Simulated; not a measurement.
Reactions of C₂H₁₀N₂Si, SMILES `CN[SiH](C)N`.

Computed with an electronic-structure code on PBE0-D4/def2-TZVP structures; ΔE is electronic, products minus reactants. CCSD(T)/CBS adds triple-zeta CCSD(T) − MP2 to the extrapolated MP2 energy (def2 sets, frozen cores). This one scheme is used for every species. def2 core potentials past Kr. For Ge, In, Te, Zr outer-core shells are correlated without core-valence functions, which leaves a few kJ/mol of doubt a bond. Scalar relativity is left out up to krypton. One conformer a species, not always the lowest.

(1) Order these by ΔE at CCSD(T)/CBS, lowest first. (An estimate is asked.)
A. `CN[SiH](C)N` + `CC(F)[TeH]` → `C[SiH](N)[TeH]` + `CNC(C)F`
B. `CN[SiH](C)N` → `C[Si](C)(N)N`
C. `CN[SiH](C)N` + `B[SiH2][InH2]` → `B[SiH2][SiH](C)N` + `C[NH][InH2]`
D. `CN[SiH](C)N` + H₂Te → `C[SiH](N)[TeH]` + CH₃NH₂
E. `CN[SiH](C)N` + H₂O → `CN[SiH](N)O` + CH₄
F. `CN[SiH](C)N` + `[NH2][GeH2][NH2]` → `C[SiH](N)[GeH2][NH2]` + `CNN`
G. `CN[SiH](C)N` + `[F][Zr]([SH])([Cl])[Cl]` → `CN[SiH](C)S` + `[NH2][Zr]([F])([Cl])[Cl]`

Largest T1 diagnostic: 0.017, for `[F][Zr]([SH])([Cl])[Cl]`.

Results:

(1) E (-116.4 kJ/mol), B (-86.9 kJ/mol), A (-32.6 kJ/mol), D (-3.5 kJ/mol), G (+15.8 kJ/mol), C (+97.5 kJ/mol), F (+231.0 kJ/mol).

Wall times of runs on species here: PBE0-D4/def2-TZVP vibrational analysis (13 runs), 0.8 s to 4.4 min each. They ran on 2 to 4 threads of various AMD EPYC, Arm Neoverse and Intel Xeon processors (where recorded). Some shared hosts; development build.
